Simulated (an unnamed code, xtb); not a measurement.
System: CH$_{3}$Se, net charge 0, doublet state. It need not be the lowest isomer of its formula. SMILES: [Se]C

Atoms: C1, Se2, H3, H4, H5. Bonds: C1-Se2, C1-H3, C1-H4, C1-H5.

Optimised bond lengths (Å) and angles (degrees) at several levels: GFN-FF with xtb; GFN2-xTB with xtb; HF/def2-TZVP with the unnamed code; PBE/def2-TZVP with the unnamed code; PBE0/def2-TZVP with the unnamed code.

```tsv
coordinate	GFN-FF	GFN2-xTB	HF/def2-TZVP	PBE/def2-TZVP	PBE0/def2-TZVP
C1-Se2	1.889	1.948	1.947	1.949	1.933
C1-H3	1.087	1.086	1.082	1.101	1.093
C1-H4	1.087	1.086	1.079	1.096	1.088
Se2-C1-H3	110.1	108.8	106.8	106.1	106.3
Se2-C1-H4	110.1	108.9	110.2	110.8	110.8
H3-C1-H4	108.8	110.1	109.3	108.7	108.7
H4-C1-H5	108.8	110.1	110.9	111.6	111.3
```
